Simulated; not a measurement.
Species: Pa II. Configuration: [Rn] 5f4 (not the ground configuration). Method: scalar-relativistic Kohn-Sham, PBE, spin-polarised, spherical densities, finite nucleus; open shells are filled with parallel spins first (spin-orbit coupling, left out, can overturn this in heavy ions); Fermi nuclear charge, rms radius 5.6995 fm; computed with a radial shooting solver on a logarithmic mesh with Libxc functionals.

Unscreened Slater integrals over Kohn-Sham orbitals (hartree). They are taken over the spin-up orbitals.

integral      value
F0(5f,5f)   0.48811
F2(5f,5f)   0.22213
F4(5f,5f)   0.13946
F6(5f,5f)   0.10055
F0(5f,6p)   0.47065
F2(5f,6p)   0.21894
G2(5f,6p)   0.17241
G4(5f,6p)   0.12078
F0(5f,6s)   0.53078
G3(5f,6s)   0.17479
F0(5f,5d)   0.63941
F2(5f,5d)   0.26426
F4(5f,5d)   0.16176
G1(5f,5d)   0.29226
G3(5f,5d)   0.17831
G5(5f,5d)   0.12636
F0(6p,6p)   0.46955
F2(6p,6p)   0.25581
F0(6p,6s)   0.51574
G1(6p,6s)   0.31934
F0(6p,5d)   0.57622
F2(6p,5d)   0.18740
G1(6p,5d)  0.056427
G3(6p,5d)  0.053059
F0(6s,6s)   0.58560
F0(6s,5d)   0.69128
G2(6s,5d)   0.12133
F0(5d,5d)   0.98585
F2(5d,5d)   0.52247
F4(5d,5d)   0.35519

Derived for the open shells (J is the average intra-shell exchange parameter used in DFT+U). 5f: F4/F2 = 0.628, F6/F2 = 0.453, J = (286 F2 + 195 F4 + 250 F6)/6435 = 0.01800 hartree.

Time and hardware: the run behind this took 0.41 s of wall time on one thread (processor not recorded).
